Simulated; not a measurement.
The gradient vanishes at this geometry of CH4FSi (charge +1) (point group Cs).

```xyz
7

C      1.0350     0.1595    -0.0531
Si    -0.8887    -0.0322     0.0492
F      1.7728    -0.8726    -0.1332
H      1.6411     1.0882    -0.0528
H     -1.4279     1.3436     0.1305
H     -1.1371    -0.7978    -1.2120
H     -0.9953    -0.8888     1.2714
```
Charge +1, spin multiplicity 1.

### Question
Minimum or saddle, according to PBE/def2-TZVP, restricted?

### Answer
First-order saddle, 178i cm⁻¹. Vibrational wavenumbers (cm⁻¹): 178i, 269, 345, 548, 639, 773, 851, 851, 935, 1325, 1410, 2151 (the lowest ones). The lowest imaginary mode moves mainly H6, H7, H4, H5. Stepping along it and relaxing lowers the energy by 4.87 kJ/mol: the bonds are kept (that point against this one: sorted bond angles differing by up to 12°; F–C–Si–H torsions 17/99/150° against 58/180°), and the point group is then C1 (minimum). Another start of this set ends 344.9 kJ/mol lower than the final point (bonds 3 C–H, 1 C–Si, 1 F–Si, 1 H–Si; Cs).
